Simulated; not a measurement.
Starting geometry of a relaxation: AsH5, start shape: square pyramidal.

```xyz
6

As     0.0000     0.0000    -0.0414
H      0.0000     0.0000     1.4326
H      1.4417     0.0000    -0.3478
H      0.0000     1.4417    -0.3478
H     -1.4417     0.0000    -0.3478
H      0.0000    -1.4417    -0.3478
```
Charge 0, spin multiplicity 1.

Q: Does this structure survive relaxation with r2SCAN/def2-TZVP, restricted as run, and what comes out?

A: After 5 energy evaluations the energy has fallen by 9.44 kcal/mol and the intended bonds are there, in a shape that is square pyramidal. The end point (C4v): first-order saddle, 293i cm⁻¹. The lowest imaginary mode moves mainly H4, H3, H6, H5. The symmetry of the start probably held the run here.
Displaced along the imaginary mode, the structure relaxes by a further 1.62 kcal/mol and now the bonds are those of the previous point, in a shape that is trigonal bipyramidal (now against before: As–H 1.53/1.60 against 1.50/1.58 Å; sorted bond angles differing by up to 40°). The end point (D3h): minimum.

Final distances As1–H2 1.529 Å, As1–H3 1.529 Å, As1–H4 1.604 Å, As1–H5 1.529 Å, As1–H6 1.604 Å; angles at As1 90, 90, 90, 90, 90, 90, 120, 120, 120, 180°.

Bonds are judged by distance (1.2 times the sum of covalent radii, 1.32 for bridging hydrogen, 1.5 where pieces are held stiffly; atoms across a flat four-ring of two O, N, S or halogen bridges, and doubly bridged s-block atoms, are not joined).

The first relaxation and Hessian took about 28 core-seconds (a rough figure).
